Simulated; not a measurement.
Cu(acac)(CNMe) (C₇H₁₀CuNO₂). Charge 0, multiplicity 1. Geometry r2SCAN-D4/def2-SVP.

```xyz
21

Cu    0.2666    0.9147    0.1691
O    -0.8069   -0.3496    1.1893
C    -1.0566   -1.5386    0.8159
C    -1.9124   -2.3470    1.7632
C    -0.6062   -2.1393   -0.3802
C     0.1967   -1.5064   -1.3544
C     0.5960   -2.2812   -2.5888
O     0.6296   -0.3128   -1.2983
H    -2.1104   -3.3662    1.4054
H    -1.4151   -2.3944    2.7454
H    -2.8682   -1.8220    1.9210
H    -0.9023   -3.1739   -0.5665
H     0.2271   -3.3156   -2.5889
H     1.6944   -2.2826   -2.6731
H     0.2139   -1.7580   -3.4803
C     0.7462    2.6072    0.4701
N     1.0600    3.7276    0.6667
C     1.4361    5.0615    0.8976
H     2.1000    5.4217    0.0953
H     1.9669    5.1473    1.8589
H     0.5446    5.7074    0.9328
```

Q: Estimate the orbital energies around the gap (eV) with PBE-D4/def2-TZVP, B97M-V/def2-TZVP, r2SCANh-D4/def2-TZVP, PBE0-D4/def2-SVP, PBE0-D4/def2-TZVP.

A: 
```csv
orbital,PBE-D4/def2-TZVP,B97M-V/def2-TZVP,r2SCANh-D4/def2-TZVP,PBE0-D4/def2-SVP,PBE0-D4/def2-TZVP
HOMO−13,-9.20,-9.66,-10.11,-10.59,-10.72
HOMO−12,-8.88,-9.31,-9.79,-10.37,-10.44
HOMO−11,-8.85,-9.16,-9.71,-10.34,-10.40
HOMO−10,-8.76,-9.12,-9.65,-10.21,-10.28
HOMO−9,-8.44,-8.80,-9.30,-9.75,-9.88
HOMO−8,-7.98,-8.29,-8.82,-9.27,-9.42
HOMO−7,-6.62,-7.02,-7.49,-7.97,-8.17
HOMO−6,-6.54,-6.81,-7.33,-7.91,-8.08
HOMO−5,-6.15,-6.28,-6.88,-7.58,-7.74
HOMO−4,-5.69,-5.86,-6.52,-7.28,-7.49
HOMO−3,-5.68,-5.85,-6.51,-7.24,-7.46
HOMO−2,-5.19,-5.41,-5.98,-6.65,-6.82
HOMO−1,-5.02,-5.17,-5.55,-5.79,-5.97
HOMO,-4.48,-4.66,-5.14,-5.65,-5.81
LUMO,-1.52,-1.24,-0.98,-0.31,-0.52
LUMO+1,-1.44,-1.21,-0.89,-0.29,-0.50
LUMO+2,-1.06,-0.82,-0.51,0.04,-0.13
LUMO+3,-0.10,0.01,0.80,1.00,0.58
LUMO+4,0.47,0.58,1.43,1.79,1.23
LUMO+5,1.40,1.56,2.28,2.82,2.18
```

Wall times with 21 atoms in the input: PBE0-D4/def2-SVP single point, 4.9 s; PBE-D4/def2-TZVP single point, 6.5 s; PBE0-D4/def2-TZVP single point, 13 s; B97M-V/def2-TZVP single point, 23 s; r2SCANh-D4/def2-TZVP single point, 23 s. They ran on 4 threads of Intel Xeon at 2.6 GHz. Launch command: `dft run in.yaml --threads 4 --pin off --events-out ev --progress --plain --max-ram 6963MiB`. Each time covers all that its run computed. The hosts were shared, so the times are rough. The program was a development build.
